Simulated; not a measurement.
Reactions of CH$_{3}$NSi, SMILES `N#C[SiH3]`.

Program: an electronic-structure code. Geometries: PBE0-D4/def2-TZVP. ΔE: electronic, gas phase. CCSD(T)/CBS is the MP2 limit (def2-TZVPP, def2-QZVPP) plus CCSD(T) − MP2 in def2-TZVPP, frozen cores. This one scheme is used for every species, atoms too. Open shells (•) are unrestricted, without spin–orbit coupling. def2 core potentials past Kr. Bonds to In, Se are less sure, by a few kJ/mol each and by 10 to 20 or more in all where they break to atoms, as the def2 sets lack core-valence functions. Scalar relativity is left out up to krypton. One conformer a species, not always the lowest.

**Question.** Order these by ΔE at CCSD(T)/CBS, lowest first. (Best estimate.)
A. `N#C[SiH3]` + `PB1C[SiH2]1` → `N#C[SiH2]P` + `B1C[SiH2]1`
B. `N#C[SiH3]` + `F[SiH2]C(F)Cl` → `N#C[SiH2]Cl` + `FC[SiH2]F`
C. `N#C[SiH3]` + `OCF` → `FCO[SiH3]` + `C#N`
D. `N#C[SiH3]` + H• → `N#C[SiH2]`• + H₂
E. `N#C[SiH3]` + `C[SeH]` → `C[Se]C#N` + SiH₄
F. `N#C[SiH3]` + `[CH3][InH][Cl]` → `[CH3][In]([Cl])[C]#N` + SiH₄
G. `N#C[SiH3]` + `F[C](F)F`• → `N#C[SiH2]`• + trifluoromethane

**Answer.** B (-144.4 kJ/mol), G (-71.1 kJ/mol), D (-52.8 kJ/mol), C (-42.4 kJ/mol), F (-3.6 kJ/mol), A (+10.0 kJ/mol), E (+61.0 kJ/mol).

Largest T1 diagnostic: 0.027, for `N#C[SiH2]`•, so its coupled-cluster energy is less sure.

Wall times of runs on species here: PBE0-D4/def2-TZVP vibrational analysis (19 runs), 0.15 s to 4.9 min each. They ran on 2 to 4 threads of various AMD EPYC and Arm Neoverse processors (where recorded), plus one NVIDIA H100 GPU for one of the runs. Some shared hosts and GPUs; development build.
